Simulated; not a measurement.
Fr, 87 electrons, occupied as [Rn] 7s1. Calculated with a radial shooting solver on a logarithmic mesh with Libxc functionals: scalar-relativistic Kohn-Sham, PBE, spin-polarised, spherical densities, finite nucleus; open shells are filled with parallel spins first (spin-orbit coupling, left out, can overturn this in heavy ions); Fermi nuclear charge, rms radius 5.6951 fm; hard spherical wall at 5 bohr.

Normalised radial functions P(r) = r R(r), r in bohr:

r,6p down
0.002443,0.0060
0.002821,0.0075
0.003258,0.0094
0.003763,0.0118
0.004346,0.0148
0.005019,0.0185
0.005796,0.0229
0.006694,0.0284
0.007731,0.0349
0.008928,0.0426
0.01031,0.0516
0.01191,0.0619
0.01375,0.0734
0.01588,0.0858
0.01834,0.0985
0.02118,0.1107
0.02446,0.1210
0.02825,0.1277
0.03263,0.1288
0.03768,0.1219
0.04352,0.1048
0.05026,0.0757
0.05758,0.0370
0.0665,-0.0140
0.0768,-0.0705
0.08869,-0.1244
0.1024,-0.1647
0.1183,-0.1793
0.1366,-0.1580
0.1578,-0.0970
0.1822,-0.0027
0.2104,0.1065
0.243,0.2022
0.2807,0.2529
0.3241,0.2342
0.3744,0.1398
0.4323,-0.0132
0.4993,-0.1857
0.5766,-0.3271
0.6659,-0.3905
0.7691,-0.3474
0.8882,-0.1978
1.026,0.0289
1.185,0.2845
1.368,0.5178
1.58,0.6881
1.825,0.7731
2.107,0.7699
2.434,0.6929
2.811,0.5677
3.246,0.4216
3.749,0.2745
4.329,0.1352
5,0.0000

6p down: eigenvalue -8.423 eV, 4 radial nodes at r = 0.0641, 0.183, 0.428, 1.01 bohr, <r> = 2.21 bohr, 90 % of the charge inside 3.19 bohr.

Cost: the calculation behind this took 0.37 s of wall time on one thread (processor not recorded).
